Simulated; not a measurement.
Correlation energies from several functionals, in hartree. Species: Rn [Rn]; Rg [Rn] 5f14 6d10 7s1; N4+ [He] 2s1; Ge2+ [Ar] 3d10 4s2. All-electron calculation, non-relativistic Kohn-Sham, LDA (Slater exchange, Perdew-Wang correlation), spin-polarised, spherical densities, point nucleus. Program: a radial shooting solver on a logarithmic mesh with Libxc functionals. Every spin shell is full or empty, so the densities are truly spherical. Functionals are evaluated on that one density, not self-consistently.

functional       Rn       Rg        N4+     Ge2+
PW92        -8.9914  -12.087   -0.21435  -2.7674
VWN5        -9.0269  -12.133   -0.21538  -2.7805
PZ          -9.0017  -12.103   -0.21354  -2.7639
Chachiyo    -8.8946  -11.967   -0.21072  -2.7269
PBEsol      -5.9519  -8.1624  -0.073729  -1.6681
LYP         -4.6689  -6.1987  -0.074459  -1.4787
P86         -5.9812  -8.2103  -0.065564  -1.6553
AM05        -8.4808  -11.469   -0.18761  -2.5516
OP (B88)    -4.5792  -6.1185  -0.078147  -1.4267
TPSS        -5.3197  -7.3415  -0.055099  -1.4590
revTPSS     -5.3654  -7.3920  -0.057635  -1.4812
SCAN        -5.3474  -7.4040  -0.055980  -1.4713
B95         -6.6063  -9.1893  -0.077057  -1.7613
Tao-Mo      -5.2030  -7.2203  -0.039703  -1.3904

Timing: 4 timed runs behind this took 0.05 to 0.25 s of wall time each, on one thread (processor not recorded).
